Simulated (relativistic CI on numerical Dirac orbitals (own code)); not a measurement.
**Electric-dipole lines of Rg57+**

These numbers are calculated, not measured: Dirac-Coulomb-Breit CI, KLI orbitals optimised for each configuration, model QED (radiative potential, 1s self-energy scaled to tabulated hydrogen-like ionisation energies up to Z = 110 and extrapolated), unscaled Slater integrals (own radial code, finite nucleus).

Configurations in the expansion (outside the closed core [Ar] 3d10 4p6): 4s2.4d10.4f8, 4s2.4d9.4f9, 4s2.4d8.4f10, 4s2.4d10.4f7.5s, 4s2.4d10.4f6.5s2, 4s.4d10.4f9, 4s2.4d10.4f7.6s, 4d10.4f10, 4s2.4d10.4f7.7s, 4s.4d10.4f7.5s2. Levels of other configurations are missing.

| λ vac (nm) | Lower | Upper | A (s⁻¹) | E lower (Ry) | E upper (Ry) |
| --- | --- | --- | --- | --- | --- |
| 2.3594 | 4s2.4d10.4f8 3F_4 [2] | 4s2.4d9.4f9 5P°_3 [400] | 2.52e+12 | 0.1398 | 38.7631 |
| 2.3620 | 4s2.4d10.4f8 3F_4 [2] | 4s2.4d9.4f9 3D°_3 [397] | 3.95e+12 | 0.1398 | 38.7203 |
| 2.3651 | 4s2.4d10.4f8 5G_6 [1] | 4s2.4d9.4f9 5F°_5 [386] | 7.71e+12 | 0.0000 | 38.5303 |
| 2.3849 | 4s2.4d10.4f8 5G_6 [1] | 4s2.4d9.4f9 3H°_6 [367] | 4.63e+11 | 0.0000 | 38.2100 |
| 2.3938 | 4s2.4d10.4f8 5G_6 [1] | 4s2.4d9.4f9 5G°_6 [360] | 4.87e+12 | 0.0000 | 38.0676 |
| 2.3955 | 4s2.4d10.4f8 3P_2 [3] | 4s2.4d9.4f9 3D°_3 [397] | 1.39e+12 | 0.6790 | 38.7203 |
| 2.4003 | 4s2.4d10.4f8 3P_2 [3] | 4s2.4d9.4f9 3D°_1 [392] | 2.79e+12 | 0.6790 | 38.6434 |
| 2.4017 | 4s2.4d10.4f8 5G_6 [1] | 4s2.4d9.4f9 5G°_6 [355] | 1.02e+12 | 0.0000 | 37.9420 |
| 2.4133 | 4s2.4d10.4f8 3F_4 [2] | 4s2.4d9.4f9 3D°_3 [351] | 8.34e+11 | 0.1398 | 37.9002 |
| 2.4165 | 4s2.4d10.4f8 5G_6 [1] | 4s2.4d9.4f9 5H°_6 [339] | 3.16e+11 | 0.0000 | 37.7102 |
| 2.4179 | 4s2.4d10.4f8 3F_4 [2] | 4s2.4d9.4f9 3F°_4 [345] | 5.20e+11 | 0.1398 | 37.8287 |
| 2.4290 | 4s2.4d10.4f8 3F_4 [2] | 4s2.4d9.4f9 3F°_4 [336] | 5.05e+12 | 0.1398 | 37.6559 |
| 2.4460 | 4s2.4d10.4f8 3P_2 [3] | 4s2.4d9.4f9 3D°_2 [353] | 2.84e+12 | 0.6790 | 37.9338 |
| 2.4482 | 4s2.4d10.4f8 3P_2 [3] | 4s2.4d9.4f9 3D°_3 [351] | 2.21e+12 | 0.6790 | 37.9002 |
| 2.4494 | 4s2.4d10.4f8 3P_2 [3] | 4s2.4d9.4f9 3F°_2 [349] | 7.47e+11 | 0.6790 | 37.8834 |
| 2.4513 | 4s2.4d10.4f8 3P_0 [4] | 4s2.4d9.4f9 3D°_1 [392] | 1.95e+12 | 1.4692 | 38.6434 |
| 2.4563 | 4s2.4d10.4f8 3P_2 [3] | 4s2.4d9.4f9 3F°_2 [340] | 1.01e+12 | 0.6790 | 37.7784 |
| 2.4625 | 4s2.4d10.4f8 3F_4 [2] | 4s2.4d9.4f9 3G°_5 [324] | 3.18e+12 | 0.1398 | 37.1455 |
| 2.5022 | 4s2.4d10.4f8 5G_6 [1] | 4s2.4d9.4f9 5H°_7 [315] | 1.58e+12 | 0.0000 | 36.4191 |
| 2.5613 | 4s2.4d10.4f8 3F_4 [2] | 4s2.4d9.4f9 3G°_5 [311] | 2.22e+11 | 0.1398 | 35.7188 |
| 2.5669 | 4s2.4d10.4f8 3M_10 [9] | 4s2.4d9.4f9 3N°_11 [374] | 9.00e+11 | 2.8434 | 38.3440 |
| 2.5702 | 4s2.4d10.4f8 5G_6 [1] | 4s2.4d9.4f9 5H°_7 [308] | 7.91e+11 | 0.0000 | 35.4557 |
| 2.5707 | 4s2.4d10.4f8 7F_6 [6] | 4s2.4d9.4f9 5I°_7 [350] | 4.43e+11 | 2.4424 | 37.8905 |
| 2.5721 | 4s2.4d10.4f8 7F_5 [5] | 4s2.4d9.4f9 7F°_6 [347] | 3.82e+11 | 2.4112 | 37.8398 |
| 2.5777 | 4s2.4d10.4f8 3L_9 [14] | 4s2.4d9.4f9 3M°_10 [387] | 4.32e+11 | 3.1922 | 38.5435 |
| 2.5816 | 4s2.4d10.4f8 7F_5 [5] | 4s2.4d9.4f9 5H°_6 [339] | 2.34e+11 | 2.4112 | 37.7102 |
| 2.5817 | 4s2.4d10.4f8 3K_8 [12] | 4s2.4d9.4f9 3L°_9 [379] | 5.96e+11 | 3.0983 | 38.3958 |
| 2.5910 | 4s2.4d10.4f8 3I_7 [11] | 4s2.4d9.4f9 5I°_8 [361] | 3.25e+11 | 2.9045 | 38.0747 |
| 2.6008 | 4s2.4d10.4f8 3L_9 [14] | 4s2.4d9.4f9 3M°_10 [369] | 4.24e+11 | 3.1922 | 38.2304 |
| 2.6174 | 4s2.4d10.4f8 3M_10 [9] | 4s2.4d9.4f9 3N°_11 [337] | 1.98e+11 | 2.8434 | 37.6598 |

Terms are leading LS components. Brackets give the number of a level in order of energy, since labels repeat. The list gives strong lines, with weight on those to low levels, without lines whose two gauges differ by over a factor of 2.5, among the lowest 400 of 9810 levels, so that lines to higher ones, which can be the strongest, are missing. Levels whose partners in the same complex of configurations lie outside the list can be far off, and so can their lines. Rates are taken at the computed energies, electric ones in the length gauge.

At this charge energies of transitions that change n are usually good to better than 1 %, and those within a shell (Δn = 0) to a few per cent.

LS names give the leading component of a level, which can be under half, so a name can repeat, a term be missing and a line seem to break the LS rules.

Run time: the calculation behind this took 27 s (wall time) on one thread (processor not recorded).
